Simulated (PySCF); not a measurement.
Species: C$_{3}$H$_{11}$GaO, charge 0, multiplicity 1. 
Coordinates optimised at B3LYP-D3(BJ)/def2-TZVP (unnamed code):
```xyz
16

Ga     0.0481     0.0665    -0.2484
C     -0.1561     2.0469    -0.2810
C      1.8828    -0.7306    -0.1507
C     -1.4570    -1.0871    -0.8926
H      0.0267     2.4308    -1.2882
H      0.5548     2.5321     0.3903
H     -1.1644     2.3485     0.0085
H      2.3727    -0.6674    -1.1260
H      1.8608    -1.7875     0.1273
H      2.5207    -0.1968     0.5585
H     -1.4951    -1.0802    -1.9851
H     -1.3412    -2.1293    -0.5839
H     -2.4264    -0.7249    -0.5404
O     -0.4035    -0.3091     1.9652
H     -1.1457    -0.9244     2.0145
H      0.3569    -0.7640     2.3483
```
Charge 0, spin multiplicity 1.

Dispersion corrections to the total energy (kcal/mol) from the dftd3 and dftd4 libraries through PySCF: D3(BJ) without and D4 with the three-body term, each with the damping fitted for the functional named.

```csv
functional,D3(BJ),D4
B3LYP,(withheld),-11.23
PBE,-6.77,-7.06
B2PLYP,-5.73,(withheld)
BLYP,-14.28,-15.00
r2SCAN,-2.10,-1.88
BHLYP,-9.58,(withheld)
PBE0,-6.05,-6.06
```

Problem. Some entries are withheld; supply them.

Solution. 
- B3LYP, D3(BJ): -11.81
- B2PLYP, D4: -4.95
- BHLYP, D4: -8.85
